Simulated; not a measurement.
Reactions of ClFGeHI (`[F][GeH]([Cl])[I]`).

Gas-phase electronic energies from the program, PBE0-D4/def2-TZVP geometries. CBS: MP2 limit from def2 TZ/QZ plus the TZ coupled-cluster correction, frozen cores. This one scheme is used for every species. Functionals use def2-TZVPP. Elements past krypton have def2 core potentials. For Br, Ge, I outer-core shells are correlated without core-valence functions, which leaves a few kJ/mol of doubt a bond. Scalar relativity is left out up to krypton. Each species was taken in one conformer, which may not be the lowest.

```
                                                                    reaction  PBE0-D4 (eV)  HF/CBS(def2) (eV)
`[F][GeH]([Cl])[I]` + `CC(C)OB(S)Cl` → `[F][Ge]([Cl])([Cl])[I]` + `CC(C)OBS`          0.17               0.09
         `[F][GeH]([Cl])[I]` + `[GeH3][Br]` → `[F][GeH]([Cl])[GeH3]` + `BrI`          1.70               1.91
       `[F][GeH]([Cl])[I]` + `CO[SiH2]OC` → `[F][GeH2][Cl]` + `CO[SiH](I)OC`         -0.22              -0.16
                       `[F][GeH]([Cl])[I]` + H₂S → `[F][GeH]([SH])[Cl]` + HI          0.30               0.33
```

(1) Give the CCSD(T)/CBS values in the same order. (An estimate is asked.)

Largest T1 diagnostic: 0.012, for `CC(C)OBS`.

Answers

(1) The program gave: 0.17, 1.68, -0.23, 0.31 eV.

Wall times of runs on species here: PBE0-D4/def2-TZVP vibrational analysis (10 runs), 2.9 s to 3.4 min each. They ran on 2 to 4 threads of various AMD EPYC, Arm Neoverse and Intel Xeon processors (where recorded), plus one NVIDIA H100 GPU for one of the runs. Some shared hosts and GPUs; development build.
